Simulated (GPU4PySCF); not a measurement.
C₁₂H₁₂Cr, neutral, multiplicity 1. Atoms are numbered in the order given.

```xyz
25

Cr     0.0000     0.0000     0.0000
C     -0.7073     1.2251     1.6045
C     -1.4146     0.0000     1.6045
C     -0.7073    -1.2251     1.6045
C      0.7073    -1.2251     1.6045
C      1.4146     0.0000     1.6045
C      0.7073     1.2251     1.6045
H     -1.2491     2.1634     1.5522
H     -2.4981     0.0000     1.5522
H     -1.2491    -2.1634     1.5522
H      1.2491    -2.1634     1.5522
H      2.4981     0.0000     1.5522
H      1.2491     2.1634     1.5522
C      0.7073    -1.2251    -1.6045
C     -0.7073    -1.2251    -1.6045
C     -1.4146     0.0000    -1.6045
C     -0.7073     1.2251    -1.6045
C      0.7073     1.2251    -1.6045
C      1.4146     0.0000    -1.6045
H      1.2491    -2.1634    -1.5522
H     -1.2491    -2.1634    -1.5522
H     -2.4981     0.0000    -1.5522
H     -1.2491     2.1634    -1.5522
H      1.2491     2.1634    -1.5522
H      2.4981     0.0000    -1.5522
```

Coordinates come from a r2SCAN-D4/def2-TZVP optimisation. The multiplicity is an assumed one; other spin states were not compared. The isomer is the one that the SMILES or the coordinates give; other isomers of the formula were not compared.

Method: PBE/pcSseg-1 run with GPU4PySCF.

GIAO shieldings, no solvent; atoms alike by connectivity are averaged. δ = σ(ref) − σ: ¹³C against TMS (σ = 182.0 ppm); ¹H against TMS (σ = 31.49 ppm), references at their B3LYP-D3(BJ)/def2-TZVP geometries, non-relativistic (references run with PySCF on processors).

Estimate the chemical shifts. (An estimate is asked for; the answer gives what the named calculation found.)


```csv
nucleus,atoms,count,δ (ppm)
¹³C,"C2, C3, C4, C5, C6, C7, C14, C15, C16, C17, C18, C19",12,80.6
¹H,"H8, H9, H10, H11, H12, H13, H20, H21, H22, H23, H24, H25",12,4.09
```
